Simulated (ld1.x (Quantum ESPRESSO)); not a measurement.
# Scattering properties, PAW potential for uranium

uranium (U), PAW, made with ld1.x (Quantum ESPRESSO) 7.5 (PBE, scalar-relativistic). Core [Xe] 4f14, reference 5d10 5f3 6s2 6p6 6d1 7s2 7p0. Waves: 6s (bound): rcut 1.90, rcutus 2.15 bohr; 7s (bound): rcut 1.90, rcutus 2.15 bohr; 6p (bound): rcut 2.80, rcutus 3.65 bohr; 7p (bound, empty): rcut 2.80, rcutus 3.65 bohr; 5d (bound): rcut 1.25, rcutus 1.50 bohr; 6d (bound): rcut 1.25, rcutus 1.50 bohr; 5f (bound): rcut 1.90, rcutus 2.05 bohr; 5f channel at 3 Ry: rcut 1.90, rcutus 2.05 bohr. Local part: all-electron potential smoothed inside 1.15 bohr (lloc = -2). Core correction: Bessel-smoothed model core inside 1.55 bohr. Augmentation charge: BESSEL, radius 0.95 bohr.

The phase is arctan(r·u′/u) with u = r·R(r), unwrapped; energies in Ry, scanned from -9 to 5 Ry. A pole is an energy at which the radial function vanishes at the test radius. The pseudo phase is shifted by a multiple of π to meet the all-electron one at the reference energy, and phase errors are pseudo minus all-electron; the curves can meet again beyond the range given. Levels narrower than the energy grid can be missing from the lists of poles. Where the grid stepped over a known ghost or core level, its pole and its step of π were put in at the level’s energy.

```csv
channel,radius (bohr),reference energy (Ry),"poles, all-electron","poles, pseudo",unbroken range about the reference energy with phases within 0.05 rad,phase error 1 Ry above the reference energy (rad)
s,3.94,-0.31,"-3.48, 0.59, 4.80","-7.64, -3.48, 0.59, 4.64",-3.5 to 2.2,-0.000
p,3.94,-0.08,"-1.68, 1.61","-1.68, 4.49",-1.7 to 0.0,+1.036
d,3.94,-0.17,"0.17, 3.27","0.17, 3.00, 4.44",below 1.3,-0.003
f,3.94,-0.25,"-0.21, 2.13","-0.21, 2.13",the whole range,-0.003
```

Note: ghost state, extra bound levels that the all-electron valence spectrum of the same l lacks: s at -104.0 eV (p not tested). A true bound ghost makes a file unfit for plane-wave use. Its overlap operator is not positive definite in a basis up to 400 Ry (lowest eigenvalue p -0.95), so the file is unfit for use: the generalised eigenproblem breaks down once the basis is large enough, and its test numbers describe a broken file.

Phases in the s channel:

| E (Ry) | all-electron | pseudo |
| --- | --- | --- |
| -9.00 | 1.484 | 4.625 |
| -8.76 | 1.482 | 4.624 |
| -8.52 | 1.481 | 4.622 |
| -8.28 | 1.480 | 4.621 |
| -8.04 | 1.478 | 4.620 |
| -7.80 | 1.476 | 4.618 |
| -7.56 | 1.475 | 1.475 |
| -7.32 | 1.473 | 1.473 |
| -7.08 | 1.471 | 1.471 |
| -6.84 | 1.469 | 1.469 |
| -6.60 | 1.467 | 1.467 |
| -6.36 | 1.465 | 1.465 |
| -6.12 | 1.463 | 1.463 |
| -5.88 | 1.460 | 1.460 |
| -5.64 | 1.458 | 1.458 |
| -5.40 | 1.455 | 1.455 |
| -5.16 | 1.452 | 1.452 |
| -4.92 | 1.449 | 1.449 |
| -4.68 | 1.445 | 1.445 |
| -4.44 | 1.441 | 1.441 |
| -4.20 | 1.436 | 1.436 |
| -3.96 | 1.431 | 1.431 |
| -3.72 | 1.423 | 1.423 |
| -3.48 | -1.699 | -1.699 |
| -3.24 | -1.724 | -1.724 |
| -3.00 | -1.733 | -1.733 |
| -2.76 | -1.742 | -1.742 |
| -2.52 | -1.753 | -1.753 |
| -2.28 | -1.766 | -1.766 |
| -2.04 | -1.782 | -1.782 |
| -1.80 | -1.803 | -1.803 |
| -1.56 | -1.831 | -1.831 |
| -1.32 | -1.872 | -1.872 |
| -1.08 | -1.937 | -1.937 |
| -0.84 | -2.059 | -2.059 |
| -0.60 | -2.368 | -2.368 |
| -0.36 | -3.375 | -3.375 |
| -0.12 | -4.260 | -4.260 |
| 0.12 | -4.529 | -4.529 |
| 0.36 | -4.645 | -4.645 |
| 0.60 | -4.714 | -4.714 |
| 0.84 | -4.765 | -4.766 |
| 1.08 | -4.811 | -4.811 |
| 1.32 | -4.858 | -4.860 |
| 1.56 | -4.917 | -4.920 |
| 1.80 | -5.004 | -5.010 |
| 2.04 | -5.163 | -5.180 |
| 2.28 | -5.567 | -5.631 |
| 2.52 | -6.615 | -6.734 |
| 2.76 | -7.308 | -7.356 |
| 3.00 | -7.544 | -7.568 |
| 3.24 | -7.652 | -7.667 |
| 3.48 | -7.714 | -7.726 |
| 3.72 | -7.755 | -7.766 |
| 3.96 | -7.785 | -7.795 |
| 4.20 | -7.809 | -7.819 |
| 4.44 | -7.829 | -7.839 |
| 4.68 | -7.846 | -7.857 |
| 4.92 | -7.862 | -7.875 |

The phases are scanned on a grid, which can step over a narrow ghost, so a range of agreement may be shorter than given.

The calculation behind this took 3.3 s of wall time on one thread (processor not recorded).
